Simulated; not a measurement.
Consider the redistribution: `C[SiH2]OP` + `[AlH2][B]([SiH3])[SiH3]` → `C[SiH2][B]([AlH2])[SiH3]` + `[SiH3]OP`.

Calculated with an electronic-structure code (gas phase, PBE0-D4/def2-TZVP geometries, no zero-point term in ΔE). CCSD(T)/CBS is the MP2 limit (def2-TZVPP, def2-QZVPP) plus CCSD(T) − MP2 in def2-TZVPP, frozen cores. Each species was taken in one conformer, which may not be the lowest.

```json
{"species": "`C[SiH2]OP`", "MP2/def2-TZVPP energy (Eh)": "-747.30515"}
{"species": "`[AlH2][B]([SiH3])[SiH3]`", "MP2/def2-TZVPP energy (Eh)": "-849.52470"}
{"species": "`C[SiH2][B]([AlH2])[SiH3]`", "MP2/def2-TZVPP energy (Eh)": "-888.76243"}
{"species": "`[SiH3]OP`", "MP2/def2-TZVPP energy (Eh)": "-708.06359"}
```

Question: Work out ΔE.

Answer: ΔE = (-888.76243) + (-708.06359) − (-747.30515) − (-849.52470) = 0.00383 Eh = +10.1 kJ/mol. CCSD(T)/CBS gives +11.4 kJ/mol.

Largest T1 diagnostic among the species: 0.015.

Wall times of runs on species here: CCSD(T)/def2-TZVPP single point (4 runs), 24 s to 19 min each. They ran on 2 to 4 threads of various AMD EPYC and Arm Neoverse processors. Shared hosts; development build.
